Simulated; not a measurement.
# Nudged elastic band run: CH$_{7}$AsN$_{2}$

Input:

```yaml
crystal:
  periodic: [false, false, false]
  atoms:
    - { symbol: C, position_ang: [-0.298937, 1.754485, 0.689971] }
    - { symbol: "N", position_ang: [-0.3298, 0.325991, 0.459961] }
    - { symbol: As, position_ang: [0.904694, -0.448909, -0.664315] }
    - { symbol: "N", position_ang: [0.363977, -2.202814, -0.295027] }
    - { symbol: H, position_ang: [-0.814372, 2.003831, 1.633798] }
    - { symbol: H, position_ang: [-0.756976, 2.372134, -0.111621] }
    - { symbol: H, position_ang: [0.747104, 2.087555, 0.796795] }
    - { symbol: H, position_ang: [-1.266857, -0.061838, 0.359794] }
    - { symbol: H, position_ang: [0.150813, -0.476725, -2.020986] }
    - { symbol: H, position_ang: [0.328648, -2.755436, -1.152303] }
    - { symbol: H, position_ang: [1.037206, -2.655275, 0.324633] }
basis:
  gaussian: { orbitals: def2-SVP }
hamiltonian:
  xc: r2scan
  dispersion: d4
neb:
  order_check: false
  images: 7
  f_tol: 0.05
  max_iterations: 60
  spring: 0.5
  final_atoms:
    - { symbol: C, position_ang: [-0.22773644, 1.54073332, 0.62832136] }
    - { symbol: "N", position_ang: [-0.6380623, 0.37210279, -0.15776921] }
    - { symbol: As, position_ang: [0.77769938, -0.46877357, -1.49022729] }
    - { symbol: "N", position_ang: [0.74357947, -1.99912641, -0.41973035] }
    - { symbol: H, position_ang: [-0.98610023, 1.82674921, 1.37810975] }
    - { symbol: H, position_ang: [-0.05475672, 2.38814957, -0.04931656] }
    - { symbol: H, position_ang: [0.72546297, 1.30391625, 1.11967015] }
    - { symbol: H, position_ang: [-1.53407884, 0.52432835, -0.62529657] }
    - { symbol: H, position_ang: [-0.71524252, -0.4819482, 0.41050269] }
    - { symbol: H, position_ang: [0.37213516, -2.84207057, -0.8537374] }
    - { symbol: H, position_ang: [1.60260009, -2.22106175, 0.08017343] }
  initial_path:
    images:
      - { positions_ang: [[-0.298937, 1.754485, 0.689971], [-0.3298, 0.325991, 0.459961], [0.904694, -0.448909, -0.664315], [0.363977, -2.202814, -0.295027], [-0.814372, 2.003831, 1.633798], [-0.756976, 2.372134, -0.111621], [0.747104, 2.087555, 0.796795], [-1.266857, -0.061838, 0.359794], [0.150813, -0.476725, -2.020986], [0.328648, -2.755436, -1.152303], [1.037206, -2.655275, 0.324633]] }
      - { positions_ang: [[-0.27244417, 1.72985177, 0.66814912], [-0.32041277, 0.30516762, 0.48077895], [0.90217933, -0.42510102, -0.70202194], [0.37588659, -2.18896826, -0.37977194], [-0.84795092, 2.01892085, 1.56063695], [-0.69822828, 2.31695855, -0.18243121], [0.76207757, 2.07599952, 0.81628646], [-1.2532481, -0.05021254, 0.33001547], [0.01427537, -0.47561568, -1.65612919], [0.43142148, -2.73649083, -1.21959757], [0.9719439, -2.62751097, 0.30478491]] }
      - { positions_ang: [[-0.24595135, 1.70521854, 0.64632724], [-0.31102555, 0.28434423, 0.50159689], [0.89966466, -0.40129304, -0.73972889], [0.38779618, -2.17512251, -0.46451688], [-0.88152985, 2.0340107, 1.48747589], [-0.63948057, 2.2617831, -0.25324141], [0.77705115, 2.06444405, 0.83577792], [-1.23963919, -0.03858708, 0.30023694], [-0.12226226, -0.47450637, -1.29127238], [0.53419497, -2.71754567, -1.28689213], [0.90668179, -2.59974695, 0.28493681]] }
      - { positions_ang: [[-0.21945852, 1.68058531, 0.62450537], [-0.30163832, 0.26352085, 0.52241484], [0.89714999, -0.37748506, -0.77743583], [0.39970577, -2.16127677, -0.54926182], [-0.91510877, 2.04910055, 1.41431484], [-0.58073285, 2.20660764, -0.32405162], [0.79202472, 2.05288857, 0.85526938], [-1.22603029, -0.02696163, 0.27045841], [-0.25879989, -0.47339705, -0.92641558], [0.63696845, -2.6986005, -1.3541867], [0.84141969, -2.57198292, 0.26508872]] }
      - { positions_ang: [[-0.19296569, 1.65595208, 0.60268349], [-0.2922511, 0.24269747, 0.54323278], [0.89463533, -0.35367708, -0.81514278], [0.41161536, -2.14743103, -0.63400675], [-0.94868769, 2.0641904, 1.34115379], [-0.52198513, 2.15143219, -0.39486183], [0.80699829, 2.0413331, 0.87476084], [-1.21242138, -0.01533617, 0.24067987], [-0.39533751, -0.47228773, -0.56155877], [0.73974194, -2.67965533, -1.42148127], [0.77615759, -2.54421889, 0.24524062]] }
      - { positions_ang: [[-0.20165838, 1.62714739, 0.60909296], [-0.3787039, 0.2750488, 0.36798228], [0.86540134, -0.3824512, -0.9839139], [0.49460639, -2.11035487, -0.58043765], [-0.95804083, 2.0048301, 1.35039278], [-0.40517803, 2.21061154, -0.30847551], [0.78661446, 1.85697888, 0.93598816], [-1.29283575, 0.11957996, 0.02418576], [-0.47531377, -0.47470285, -0.3185434], [0.64784024, -2.72025914, -1.2795453], [0.98276821, -2.46342961, 0.20397383]] }
      - { positions_ang: [[-0.21035107, 1.5983427, 0.61550242], [-0.4651567, 0.30740013, 0.19273179], [0.83616735, -0.41122533, -1.15268503], [0.57759742, -2.07327872, -0.52686855], [-0.96739396, 1.9454698, 1.35963177], [-0.28837093, 2.26979088, -0.22208919], [0.76623063, 1.67262467, 0.99721549], [-1.37325011, 0.25449609, -0.19230835], [-0.55529002, -0.47711797, -0.07552804], [0.55593855, -2.76086295, -1.13760933], [1.18937884, -2.38264032, 0.16270703]] }
      - { positions_ang: [[-0.21904375, 1.56953801, 0.62191189], [-0.5516095, 0.33975146, 0.01748129], [0.80693336, -0.43999945, -1.32145616], [0.66058844, -2.03620256, -0.47329945], [-0.9767471, 1.88610951, 1.36887076], [-0.17156382, 2.32897023, -0.13570287], [0.7458468, 1.48827046, 1.05844282], [-1.45366448, 0.38941222, -0.40880246], [-0.63526627, -0.47953308, 0.16748732], [0.46403685, -2.80146676, -0.99567337], [1.39598947, -2.30185104, 0.12144023]] }
      - { positions_ang: [[-0.22773644, 1.54073332, 0.62832136], [-0.6380623, 0.37210279, -0.15776921], [0.77769938, -0.46877357, -1.49022729], [0.74357947, -1.99912641, -0.41973035], [-0.98610023, 1.82674921, 1.37810975], [-0.05475672, 2.38814957, -0.04931656], [0.72546297, 1.30391625, 1.11967015], [-1.53407884, 0.52432835, -0.62529657], [-0.71524252, -0.4819482, 0.41050269], [0.37213516, -2.84207057, -0.8537374], [1.60260009, -2.22106175, 0.08017343]] }
```

Launched with:

```bash
$ dft run input.yaml --threads 2 --pin off --max-ram 3072MiB --backend cpu --events-out ev --progress --plain --runs-dir out
```

Output, in part (warnings, iteration lines):

```
NEB end point (image 0): max|allowed force component| = 1.978e-2 eV/Å (the criterion of neb.relax_end_points is 1.000e-2)
NEB end point (image 8): max|allowed force component| = 8.045e-3 eV/Å (the criterion of neb.relax_end_points is 1.000e-2)
NEB iter   1: max|band force component| = 1.668e1 eV/Å  barrier→ = 5.6482 eV  barrier← = 5.0422 eV  Δτ_max = 0.1980 Å  (263 SCF iters)
NEB iter   2: max|band force component| = 4.456e0 eV/Å  barrier→ = 3.7234 eV  barrier← = 3.1173 eV  Δτ_max = 0.1975 Å  (246 SCF iters)
NEB iter   3: max|band force component| = 2.709e0 eV/Å  barrier→ = 2.8964 eV  barrier← = 2.2903 eV  Δτ_max = 0.1984 Å  (212 SCF iters)
NEB iter   4: max|band force component| = 1.990e0 eV/Å  barrier→ = 2.3757 eV  barrier← = 1.7696 eV  Δτ_max = 0.2000 Å  (226 SCF iters)
NEB iter   5: max|band force component| = 1.430e0 eV/Å  barrier→ = 2.1911 eV  barrier← = 1.5850 eV  Δτ_max = 0.1993 Å  (226 SCF iters)
NEB iter   6: max|band force component| = 2.321e0 eV/Å  barrier→ = 2.2071 eV  barrier← = 1.6010 eV  Δτ_max = 0.1007 Å  (234 SCF iters)
NEB iter   7: max|band force component| = 1.606e0 eV/Å  barrier→ = 2.2525 eV  barrier← = 1.6464 eV  Δτ_max = 0.1009 Å  (212 SCF iters)
NEB iter   8: max|band force component| = 1.353e0 eV/Å  barrier→ = 2.2312 eV  barrier← = 1.6251 eV  Δτ_max = 0.0506 Å  (215 SCF iters)
NEB iter   9: max|band force component| = 7.658e-1 eV/Å  barrier→ = 2.1885 eV  barrier← = 1.5824 eV  Δτ_max = 0.0516 Å  (213 SCF iters)
NEB iter  10: max|band force component| = 7.206e-1 eV/Å  barrier→ = 2.0924 eV  barrier← = 1.4864 eV  Δτ_max = 0.0251 Å  (215 SCF iters)
NEB iter  11: max|band force component| = 6.742e-1 eV/Å  barrier→ = 2.0608 eV  barrier← = 1.4547 eV  Δτ_max = 0.0502 Å  (219 SCF iters)
NEB iter  12: max|band force component| = 1.237e0 eV/Å  barrier→ = 1.9744 eV  barrier← = 1.3684 eV  Δτ_max = 0.0250 Å  (213 SCF iters)
NEB iter  13: max|band force component| = 6.860e-1 eV/Å  barrier→ = 1.9453 eV  barrier← = 1.3392 eV  Δτ_max = 0.0498 Å  (219 SCF iters)
NEB iter  14: max|band force component| = 8.123e-1 eV/Å  barrier→ = 1.8928 eV  barrier← = 1.2868 eV  Δτ_max = 0.1012 Å  (216 SCF iters)
NEB iter  15: max|band force component| = 1.152e0 eV/Å  barrier→ = 1.7759 eV  barrier← = 1.1698 eV  Δτ_max = 0.1007 Å  (214 SCF iters)
NEB iter  16: max|band force component| = 5.576e-1 eV/Å  barrier→ = 1.6261 eV  barrier← = 1.0200 eV  Δτ_max = 0.1966 Å  (211 SCF iters)
NEB iter  17: max|band force component| = 2.339e0 eV/Å  barrier→ = 2.1288 eV  barrier← = 1.5227 eV  Δτ_max = 0.1012 Å  (226 SCF iters)
NEB iter  18: max|band force component| = 8.577e-1 eV/Å  barrier→ = 1.8713 eV  barrier← = 1.2652 eV  Δτ_max = 0.1966 Å  (219 SCF iters)
NEB iter  19: max|band force component| = 9.443e-1 eV/Å  barrier→ = 2.1388 eV  barrier← = 1.5327 eV  Δτ_max = 0.1019 Å  (232 SCF iters)
NEB iter  20: max|band force component| = 9.375e-1 eV/Å  barrier→ = 2.0111 eV  barrier← = 1.4050 eV  Δτ_max = 0.0499 Å  (211 SCF iters)
NEB iter  21: max|band force component| = 6.751e-1 eV/Å  barrier→ = 1.9315 eV  barrier← = 1.3254 eV  Δτ_max = 0.0501 Å  (213 SCF iters)
NEB iter  22: max|band force component| = 6.239e-1 eV/Å  barrier→ = 1.8196 eV  barrier← = 1.2135 eV  Δτ_max = 0.0503 Å  (212 SCF iters)
NEB iter  23: max|band force component| = 7.993e-1 eV/Å  barrier→ = 1.7173 eV  barrier← = 1.1112 eV  Δτ_max = 0.0505 Å  (214 SCF iters)
NEB iter  24: max|band force component| = 1.004e0 eV/Å  barrier→ = 1.5887 eV  barrier← = 0.9826 eV  Δτ_max = 0.0253 Å  (212 SCF iters)
NEB iter  25: max|band force component| = 8.111e-1 eV/Å  barrier→ = 1.5334 eV  barrier← = 0.9273 eV  Δτ_max = 0.0504 Å  (217 SCF iters)
NEB iter  26: max|band force component| = 5.506e-1 eV/Å  barrier→ = 1.4370 eV  barrier← = 0.8309 eV  Δτ_max = 0.1012 Å  (215 SCF iters)
NEB iter  27: max|band force component| = 8.136e-1 eV/Å  barrier→ = 1.4763 eV  barrier← = 0.8702 eV  Δτ_max = 0.0511 Å  (212 SCF iters)
NEB iter  28: max|band force component| = 7.256e-1 eV/Å  barrier→ = 1.4440 eV  barrier← = 0.8379 eV  Δτ_max = 0.1002 Å  (213 SCF iters)
NEB iter  29: max|band force component| = 5.870e-1 eV/Å  barrier→ = 1.4058 eV  barrier← = 0.7997 eV  Δτ_max = 0.1004 Å  (210 SCF iters)
NEB iter  30: max|band force component| = 1.582e0 eV/Å  barrier→ = 1.5396 eV  barrier← = 0.9335 eV  Δτ_max = 0.0500 Å  (211 SCF iters)
NEB iter  31: max|band force component| = 1.222e0 eV/Å  barrier→ = 1.6381 eV  barrier← = 1.0320 eV  CI = image 2  Δτ_max = 0.1003 Å  (211 SCF iters)
NEB iter  32: max|band force component| = 8.721e-1 eV/Å  barrier→ = 1.9356 eV  barrier← = 1.3295 eV  CI = image 2  Δτ_max = 0.0500 Å  (220 SCF iters)
NEB iter  33: max|band force component| = 6.607e-1 eV/Å  barrier→ = 1.9728 eV  barrier← = 1.3667 eV  CI = image 2  Δτ_max = 0.1005 Å  (214 SCF iters)
NEB iter  34: max|band force component| = 1.746e0 eV/Å  barrier→ = 1.9846 eV  barrier← = 1.3785 eV  CI = image 2  Δτ_max = 0.0504 Å  (214 SCF iters)
NEB iter  35: max|band force component| = 5.849e-1 eV/Å  barrier→ = 1.9823 eV  barrier← = 1.3762 eV  CI = image 2  Δτ_max = 0.1000 Å  (212 SCF iters)
NEB iter  36: max|band force component| = 4.947e-1 eV/Å  barrier→ = 1.9703 eV  barrier← = 1.3642 eV  CI = image 2  Δτ_max = 0.0507 Å  (210 SCF iters)
NEB iter  37: max|band force component| = 5.469e-1 eV/Å  barrier→ = 1.9566 eV  barrier← = 1.3505 eV  CI = image 2  Δτ_max = 0.0252 Å  (212 SCF iters)
NEB iter  38: max|band force component| = 4.032e-1 eV/Å  barrier→ = 1.9554 eV  barrier← = 1.3493 eV  CI = image 2  Δτ_max = 0.0250 Å  (216 SCF iters)
NEB iter  39: max|band force component| = 3.749e-1 eV/Å  barrier→ = 1.9469 eV  barrier← = 1.3408 eV  CI = image 2  Δτ_max = 0.0252 Å  (216 SCF iters)
NEB iter  40: max|band force component| = 3.338e-1 eV/Å  barrier→ = 1.9359 eV  barrier← = 1.3299 eV  CI = image 2  Δτ_max = 0.0251 Å  (216 SCF iters)
NEB iter  41: max|band force component| = 3.274e-1 eV/Å  barrier→ = 1.9239 eV  barrier← = 1.3179 eV  CI = image 2  Δτ_max = 0.0251 Å  (216 SCF iters)
NEB iter  42: max|band force component| = 3.205e-1 eV/Å  barrier→ = 1.9112 eV  barrier← = 1.3051 eV  CI = image 2  Δτ_max = 0.0502 Å  (216 SCF iters)
NEB iter  43: max|band force component| = 6.453e-1 eV/Å  barrier→ = 1.8814 eV  barrier← = 1.2753 eV  CI = image 2  Δτ_max = 0.0251 Å  (211 SCF iters)
NEB iter  44: max|band force component| = 3.192e-1 eV/Å  barrier→ = 1.8678 eV  barrier← = 1.2617 eV  CI = image 2  Δτ_max = 0.0502 Å  (216 SCF iters)
NEB iter  45: max|band force component| = 2.487e-1 eV/Å  barrier→ = 1.8425 eV  barrier← = 1.2364 eV  CI = image 2  Δτ_max = 0.1018 Å  (212 SCF iters)
NEB iter  46: max|band force component| = 1.570e0 eV/Å  barrier→ = 1.8169 eV  barrier← = 1.2108 eV  CI = image 2  Δτ_max = 0.0504 Å  (211 SCF iters)
NEB iter  47: max|band force component| = 3.452e-1 eV/Å  barrier→ = 1.8049 eV  barrier← = 1.1988 eV  CI = image 2  Δτ_max = 0.1002 Å  (213 SCF iters)
NEB iter  48: max|band force component| = 2.062e-1 eV/Å  barrier→ = 1.7873 eV  barrier← = 1.1812 eV  CI = image 2  Δτ_max = 0.1015 Å  (210 SCF iters)
NEB iter  49: max|band force component| = 5.114e-1 eV/Å  barrier→ = 1.7743 eV  barrier← = 1.1682 eV  CI = image 2  Δτ_max = 0.0500 Å  (210 SCF iters)
NEB iter  50: max|band force component| = 2.331e-1 eV/Å  barrier→ = 1.7697 eV  barrier← = 1.1637 eV  CI = image 2  Δτ_max = 0.1002 Å  (212 SCF iters)
NEB iter  51: max|band force component| = 7.145e-1 eV/Å  barrier→ = 1.7647 eV  barrier← = 1.1586 eV  CI = image 2  Δτ_max = 0.0502 Å  (211 SCF iters)
NEB iter  52: max|band force component| = 2.247e-1 eV/Å  barrier→ = 1.7629 eV  barrier← = 1.1569 eV  CI = image 2  Δτ_max = 0.1009 Å  (213 SCF iters)
NEB iter  53: max|band force component| = 2.258e-1 eV/Å  barrier→ = 1.7616 eV  barrier← = 1.1555 eV  CI = image 2  Δτ_max = 0.1004 Å  (214 SCF iters)
NEB iter  54: max|band force component| = 8.547e-1 eV/Å  barrier→ = 1.7607 eV  barrier← = 1.1546 eV  CI = image 2  Δτ_max = 0.0501 Å  (217 SCF iters)
NEB iter  55: max|band force component| = 2.794e-1 eV/Å  barrier→ = 1.7600 eV  barrier← = 1.1539 eV  CI = image 2  Δτ_max = 0.1022 Å  (213 SCF iters)
NEB iter  56: max|band force component| = 1.668e0 eV/Å  barrier→ = 1.7596 eV  barrier← = 1.1536 eV  CI = image 2  Δτ_max = 0.0502 Å  (210 SCF iters)
NEB iter  57: max|band force component| = 5.578e-1 eV/Å  barrier→ = 1.7595 eV  barrier← = 1.1534 eV  CI = image 2  Δτ_max = 0.1006 Å  (212 SCF iters)
NEB iter  58: max|band force component| = 7.125e-1 eV/Å  barrier→ = 1.7594 eV  barrier← = 1.1533 eV  CI = image 2  Δτ_max = 0.0502 Å  (216 SCF iters)
NEB iter  59: max|band force component| = 4.168e-1 eV/Å  barrier→ = 1.7593 eV  barrier← = 1.1532 eV  CI = image 2  Δτ_max = 0.1006 Å  (215 SCF iters)
NEB iter  60: max|band force component| = 4.405e-1 eV/Å  barrier→ = 1.7592 eV  barrier← = 1.1531 eV  CI = image 2  Δτ_max = 0.1012 Å  (213 SCF iters)
Error: NEB band did not converge after 60 iterations: max|band force component| = 4.40e-1 eV/Å (threshold 5.0e-2); raise `neb.max_iterations` in a new run, which can start from the last band evaluated (`neb.initial_path`, with `crystal.atoms` and `neb.final_atoms` set to its first and last images), …
```

The run ended unconverged. The band didn't meet its force threshold, so its energies are provisional: the largest band force was still 0.44 eV/Å, and over the last iterations the top stayed at 1.76 eV. Neighbouring images lie up to 2.5 Å apart, so the band is torn or far too coarse. The orbitals stay closed-shell, which can raise the energy where a bond breaks towards radicals; this wasn't checked here.

Final band (atoms are numbered from 1 in the order of the input):

```json
{"image": "0", "path coordinate (Å)": "0.00", "energy (kJ/mol)": "0.0", "As3–H9 (Å)": "1.55", "N2–H9 (Å)": "2.65"}
{"image": "1", "path coordinate (Å)": "1.34", "energy (kJ/mol)": "3.0", "As3–H9 (Å)": "1.54", "N2–H9 (Å)": "2.55"}
{"image": "2", "path coordinate (Å)": "2.68", "energy (kJ/mol)": "169.7", "As3–H9 (Å)": "1.64", "N2–H9 (Å)": "1.41"}
{"image": "3", "path coordinate (Å)": "5.08", "energy (kJ/mol)": "71.7", "As3–H9 (Å)": "2.57", "N2–H9 (Å)": "1.02"}
{"image": "4", "path coordinate (Å)": "7.54", "energy (kJ/mol)": "72.4", "As3–H9 (Å)": "2.65", "N2–H9 (Å)": "1.02"}
{"image": "5", "path coordinate (Å)": "9.89", "energy (kJ/mol)": "64.5", "As3–H9 (Å)": "2.59", "N2–H9 (Å)": "1.02"}
{"image": "6", "path coordinate (Å)": "12.22", "energy (kJ/mol)": "75.1", "As3–H9 (Å)": "2.47", "N2–H9 (Å)": "1.01"}
{"image": "7", "path coordinate (Å)": "14.73", "energy (kJ/mol)": "64.8", "As3–H9 (Å)": "2.62", "N2–H9 (Å)": "1.02"}
{"image": "8", "path coordinate (Å)": "17.26", "energy (kJ/mol)": "58.5", "As3–H9 (Å)": "2.42", "N2–H9 (Å)": "1.03"}
```

Run time: 14 min on 2 threads of Intel(R) Xeon(R) Platinum 8488C (Sapphire Rapids), with other jobs on the host, peak memory 0.2 GiB.
